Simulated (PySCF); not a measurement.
The same groups moved round the core (propene cyano+silyl). Isolated molecules, 0 K electronic values unless said otherwise. One relaxed conformer stands for each flexible species; it need not be the lowest. Strings in code marks are SMILES.

The HOMO from two functionals at the same geometries (B3LYP-D3(BJ)/def2-TZVP), both in PySCF: PBE-D3(BJ)/def2-TZVP and M06-2X/def2-TZVP. 

```csv
species,PBE-D3(BJ)/def2-TZVP (eV)
`C(C(C#N)=C)[SiH3]`,-6.79
`C/C(C#N)=C/[SiH3]`,-6.96
`C/C(=C\[SiH3])C#N`,-7.00
`C/C([SiH3])=C/C#N`,-6.92
```

**Question.** What does M06-2X/def2-TZVP give for each?

**Answer.** 
- `C(C(C#N)=C)[SiH3]`: -8.99
- `C/C(C#N)=C/[SiH3]`: -9.21
- `C/C(=C\[SiH3])C#N`: -9.23
- `C/C([SiH3])=C/C#N`: -9.16
Over these rows, drawn at random from the members with no instability flagged (it was tested for open shells, ions and some series alone), PBE minus M06-2X: mean +2.23 eV, from +2.20 eV to +2.25 eV.
